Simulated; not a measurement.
U VIII, configuration [Hg] 6p5. Method: Dirac Kohn-Sham, PBE, spin-unpolarised, spherical densities, point nucleus; open shells are shared between the two j in proportion to 2j + 1; computed with a radial shooting solver on a logarithmic mesh with Libxc functionals.

Normalised radial functions P(r) = r R(r) (large component), r in bohr:

r,5p3/2
0.002329,0.0139
0.003616,0.0300
0.00557,0.0617
0.008579,0.1202
0.01332,0.2176
0.02052,0.3374
0.03186,0.4017
0.04907,0.2370
0.07559,-0.2336
0.1174,-0.5532
0.1808,0.0550
0.2785,0.7977
0.4324,-0.1320
0.666,-1.3443
1.034,-0.8788
1.593,-0.1628
2.454,-0.0067
3.81,0.0000

5p3/2: eigenvalue -283.48 eV, 3 radial nodes at r = 0.0625, 0.177, 0.417 bohr, <r> = 0.768 bohr, 90 % of the charge inside 1.09 bohr.

The calculation behind this needed 0.19 s of wall time on one thread (processor not recorded).
